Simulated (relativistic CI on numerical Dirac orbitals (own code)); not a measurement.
Energy levels of At XLVIII

Computed by Dirac-Coulomb-Breit CI, orbitals from a KLI potential per configuration, a model potential for QED, unscaled Slater integrals (own radial code, finite nucleus).

Configuration list (outside the closed core [Ar] 3d10): 4s²4p⁶4d², 4s²4p⁶4d4f, 4s²4p⁵4d³, 4s²4p⁵4d²4f, 4s4p⁶4d³, 4s4p⁶4d²4f, 4s²4p⁶4d5s, 4s²4p⁶4f5s, 4s²4p⁶4d5p, 4s²4p⁶4d5d, 4p⁶4d³4f, 4s²4p⁵4d²5s, 4s²4p⁶4d5f, 4s4p⁶4d4f5s, 4s²4p⁶4d5g, 4s²4p⁶5s5p, 4s²4p⁵4d²5d, 4s4p⁶4d²5s, 4s²4p⁶4d6s, 4s²4p⁶4d6d, 4s²4p⁶4f², 4s²4p⁵4f³, 4s4p⁶4f³, 4p⁶4d⁴, 4p⁵4d⁵, 4p⁵4d⁴4f, 4s²4p⁶4f5p, 4s²4p⁵4f²5p, 4s4p⁶4f²5p, 4s²4p⁶5s², 4s²4p⁵4f5s², 4s4p⁶4f5s², 4s²4p⁶5p², 4s²4p⁵4f5p², 4s4p⁶4f5p², 4p⁶4d³5s, 4p⁵4d⁴5s, 4p⁵4d³4f5s, 4s4p⁶4d5s², 4s4p⁵4d4f5s², 4p⁶4d4f5s². Double excitations out of closed p, d and f shells are left out; levels of such configurations are missing from the list, as are those of other unlisted configurations, and high levels can miss mixing partners. These lack a partner that the ground configuration has and come out too high: 4s²4p⁵4d²5s, 4s²4p⁵4d²5d, 4s4p⁶4d²5s.

The lowest level is 4s²4p⁶4d² ³F2, with 72 % of that term; Hund's rules for 4s²4p⁶4d² give ³F with J = 2, in agreement.

```tsv
No.	Configuration	Term	J	E (cm⁻¹)	%	Next component (%)	Landé g
1	4s²4p⁶4d²	³F	2	0	72	24 ¹D	0.768
2	4s²4p⁶4d²	³P	0	88881	69	30 ¹S	
3	4s²4p⁶4d²	³F	3	305093	99	1 4s²4p⁵4d²4f ³F	1.077
4	4s²4p⁶4d²	³P	2	344505	50	29 ¹D	1.172
5	4s²4p⁶4d²	³P	1	359060	99	1 4s²4p⁵4d²4f ³P	1.495
6	4s²4p⁶4d²	¹G	4	359664	71	29 ³F	1.066
7	4s²4p⁶4d²	³F	4	642458	71	29 ¹G	1.172
8	4s²4p⁶4d²	¹D	2	673352	47	46 ³P	1.208
9	4s²4p⁶4d²	¹S	0	772017	69	30 ³P	
10	4s²4p⁵4d³	³D°	2	1611329	27	20 ⁵F°	1.101
11	4s²4p⁵4d³	⁵D°	1	1632778	28	21 ³P°	1.006
12	4s²4p⁵4d³	⁵D°	0	1648374	51	43 ³P°	
13	4s²4p⁵4d³	³F°	3	1661686	25	17 ³G°	1.064
14	4s²4p⁵4d³	⁵F°	3	1873884	37	26 ⁵D°	1.287
15	4s²4p⁵4d³	⁵S°	2	1898352	30	22 ³P°	1.576
16	4s²4p⁵4d³	⁵G°	4	1901683	32	25 ⁵F°	1.199
17	4s²4p⁵4d³	³F°	2	1921735	38	37 ⁵D°	1.063
18	4s²4p⁵4d³	⁵D°	1	1929108	40	35 ³D°	0.972
19	4s²4p⁵4d³	³G°	5	1938438	31	31 ³H°	1.154
20	4s²4p⁵4d³	³G°	3	1942071	44	25 ³F°	1.016
21	4s²4p⁵4d³	³P°	0	1942480	40	36 ⁵D°	
22	4s²4p⁵4d³	³F°	4	1943734	31	18 ³H°	1.102
23	4s²4p⁵4d³	³H°	6	1947577	44	24 ³I°	1.117
24	4s²4p⁵4d³	³G°	4	1977890	33	21 ³F°	1.097
25	4s²4p⁵4d³	³D°	2	1984027	32	24 ¹D°	1.200
26	4s²4p⁵4d³	³S°	1	1985016	33	26 ³P°	1.625
27	4s²4p⁵4d³	³G°	3	1988826	25	20 ³F°	1.156
28	4s²4p⁵4d³	³G°	5	2020306	32	30 ¹H°	1.079
29	4s²4p⁵4d³	³G°	3	2044812	49	22 4s²4p⁶4d4f ³G°	0.836
30	4s²4p⁵4d³	³F°	4	2050253	34	25 ⁵D°	1.212
31	4s²4p⁵4d³	³P°	2	2066296	30	21 ³D°	1.219
32	4s²4p⁵4d³	³F°	2	2092121	31	17 ¹D°	0.865
33	4s²4p⁵4d³	³D°	3	2113618	42	17 ³F°	1.250
34	4s²4p⁵4d³	³D°	1	2149675	31	20 ³P°	0.831
35	4s²4p⁵4d³	³D°	1	2167897	37	18 ¹P°	0.844
36	4s²4p⁵4d³	⁵F°	4	2190940	25	24 ³G°	1.242
37	4s²4p⁵4d³	³D°	2	2210268	29	20 ³F°	1.297
38	4s²4p⁵4d³	⁵G°	5	2214009	39	24 ⁵F°	1.211
39	4s²4p⁶4d4f	³H°	4	2229103	73	19 ¹G°	0.857
40	4s²4p⁵4d³	⁵G°	6	2235840	51	25 ³I°	1.184
41	4s²4p⁵4d³	⁵D°	3	2243996	21	13 ³G°	1.192
42	4s²4p⁵4d³	³G°	4	2246729	32	20 4s²4p⁶4d4f ³G°	1.106
43	4s²4p⁵4d³	³D°	2	2247807	32	14 ³F°	1.240
44	4s²4p⁵4d³	³P°	1	2261366	62	17 ⁵D°	1.473
45	4s²4p⁵4d³	³G°	5	2264185	37	32 ³H°	1.146
```

Energies count from the lowest computed level; ° marks odd parity.

The mean weight of the leading LS term, summed over parents, in these 45 levels is 43 %, and that of the leading jj configuration (from the same eigenvectors) 93 %, so jj coupling describes them better and the LS labels are nominal.

At this charge energies of transitions that change n are usually good to better than 1 %, and those within a shell (Δn = 0) to a few per cent.

LS names give the leading component of a level, which can be under half, so a name can repeat, a term be missing and a line seem to break the LS rules.

Time and hardware: the calculation behind this took 9.7 s of wall time on one thread of Intel Xeon 6975P-C (Granite Rapids). The host was shared with other jobs, which can slow a run.
